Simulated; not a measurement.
Values are calculated unless marked as measured or tabulated.
The astatine ion At2+, 83 electrons, occupied as [Hg] 6p3 (the NIST ground configuration).

Code: a radial shooting solver on a logarithmic mesh with Libxc functionals. Model: Dirac Kohn-Sham, SOGGA, spin-unpolarised, spherical densities, finite nucleus; open shells fill j = l - 1/2 first; Fermi nuclear charge, rms radius 5.5391 fm.

Energy parts (hartree):
total: -22911.9512
kinetic: 27009.8586
electron-nucleus: -58214.8984
Hartree: 8701.4269
exchange-correlation: -408.3383

Orbitals (lengths in bohr, moments of r in powers of bohr):
orbital	occ.	eigenvalue (hartree)	<r>	<r^4>	small-component weight
1s1/2	2	-3515.343	0.01530	2.960e-07	1.06e-01
2s1/2	2	-637.3070	0.06361	0.00004173	2.46e-02
2p1/2	2	-613.2955	0.05197	0.00002436	2.47e-02
2p3/2	4	-517.8084	0.06126	0.00004103	2.15e-02
3s1/2	2	-155.9707	0.1654	0.001498	8.34e-03
3p1/2	2	-145.0081	0.1560	0.001287	8.29e-03
3p3/2	4	-123.4848	0.1729	0.001887	7.35e-03
3d3/2	4	-105.4919	0.1498	0.001223	7.24e-03
3d5/2	6	-100.9638	0.1549	0.001369	7.00e-03
4s1/2	2	-37.22644	0.3633	0.03201	2.92e-03
4p1/2	2	-32.40210	0.3633	0.03334	2.83e-03
4p3/2	4	-27.02385	0.3984	0.04781	2.46e-03
4d3/2	4	-19.16777	0.4001	0.05342	2.26e-03
4d5/2	6	-18.16457	0.4111	0.05931	2.17e-03
4f5/2	6	-7.92366	0.4149	0.07888	1.81e-03
4f7/2	8	-7.68497	0.4208	0.08333	1.78e-03
5s1/2	2	-7.48987	0.7895	0.6934	8.37e-04
5p1/2	2	-5.76238	0.8346	0.8963	7.48e-04
5p3/2	4	-4.66404	0.9204	1.332	6.31e-04
5d3/2	4	-2.20176	1.100	3.081	4.43e-04
5d5/2	6	-2.05709	1.136	3.526	4.17e-04
6s1/2	2	-1.34207	1.893	23.49	1.62e-04
6p1/2	2	-0.93078	2.187	43.59	1.19e-04
6p3/2	1	-0.79299	2.436	66.68	9.63e-05

The highest occupied level is 6p3/2 at -21.578 eV. The density falls to 0.001 e/bohr^3 at r = 3.97 bohr. Summed over all electrons, <r^2> = 53.37 bohr^2, which gives a Langevin (diamagnetic) susceptibility term of -42.3 x 10^-6 cm^3/mol. The electron density at the nucleus is 3.498e+06 e/bohr^3. For comparison, the ionisation energy in NIST's Atomic Spectra Database is 26.58 eV (semi-empirical). In exact Kohn-Sham theory the highest level is minus the ionisation energy, but local and semilocal functionals leave it too shallow, through self-interaction and a potential that decays too fast; potentials with the right tail come closer.

Beside tabulated values, note that spin-unpolarised runs miss the spin-polarisation part of the exchange energy of open shells.

The calculation behind this took 0.19 s (wall time) on one thread (processor not recorded).
